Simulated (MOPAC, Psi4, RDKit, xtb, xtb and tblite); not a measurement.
Two geometries of SMILES CC(c1ccc(OC)cc1)=O (C₉H₁₀O₂), relaxed at GFN2-xTB with one dihedral held; other torsions can differ between them too.

Structure A

```
21

C     -3.2917    -1.9246     0.4921
O     -2.8612    -0.6229     0.1693
C     -1.5319    -0.3776     0.0784
C     -0.5267    -1.3216     0.2776
C      0.7953    -0.9463     0.1572
C      1.1599     0.3619    -0.1605
C      2.6025     0.6739    -0.2673
C      2.9759     2.0969    -0.6111
O      3.4503    -0.1742    -0.0861
C      0.1447     1.3013    -0.3596
C     -1.1763     0.9369    -0.2421
H     -4.3793    -1.8782     0.5108
H     -2.9734    -2.6509    -0.2621
H     -2.9259    -2.2355     1.4756
H     -0.7644    -2.3441     0.5251
H      1.5821    -1.6701     0.3097
H      4.0588     2.1806    -0.6552
H      2.5934     2.7777     0.1460
H      2.5545     2.3725    -1.5752
H      0.3812     2.3238    -0.6076
H     -1.9680     1.6539    -0.3934
```

Structure B

```
21

C     -3.8403     0.1073     0.5554
O     -2.7647    -0.7608     0.8215
C     -1.5038    -0.3442     0.5355
C     -0.4847    -1.2611     0.8051
C      0.8321    -0.9370     0.5664
C      1.1692     0.3111     0.0468
C      2.5778     0.6655    -0.2846
C      3.5370     0.5914     0.8780
O      2.9195     0.9707    -1.4012
C      0.1501     1.2053    -0.2567
C     -1.1734     0.8973     0.0008
H     -4.7360    -0.4336     0.8565
H     -3.7641     1.0317     1.1370
H     -3.9062     0.3509    -0.5096
H     -0.7581    -2.2271     1.1991
H      1.6027    -1.6656     0.7696
H      4.5364     0.8764     0.5603
H      3.5542    -0.4199     1.2775
H      3.1961     1.2560     1.6695
H      0.4023     2.1627    -0.6881
H     -1.9349     1.6252    -0.2300
```

### Question
Which is lower in energy at the level B3LYP-D3(BJ)/def2-SVP // GFN2-xTB (Psi4), and by how much?

### Answer
A is lower, by 25.17 kJ/mol (dihedral C5–C6–C7–O9: 0° in A, 120° in B).

E(B) − E(A) in kJ/mol at the other levels, on the same two geometries: GFN2-xTB (xtb and tblite) 11.02; MMFF94 // GFN2-xTB (RDKit) 15.41; B3LYP/def2-SVP // GFN2-xTB (Psi4) 24.81; PBE/def2-SVP // GFN2-xTB (Psi4) 25.87; PBE-D3(BJ)/def2-SVP // GFN2-xTB (Psi4) 26.03; UFF // GFN2-xTB (RDKit) 17.03; PM7, restricted, heats of formation // GFN2-xTB (MOPAC) 4.60; AM1, restricted, heats of formation // GFN2-xTB (MOPAC) 6.23; GFN1-xTB // GFN2-xTB (xtb) 13.49.
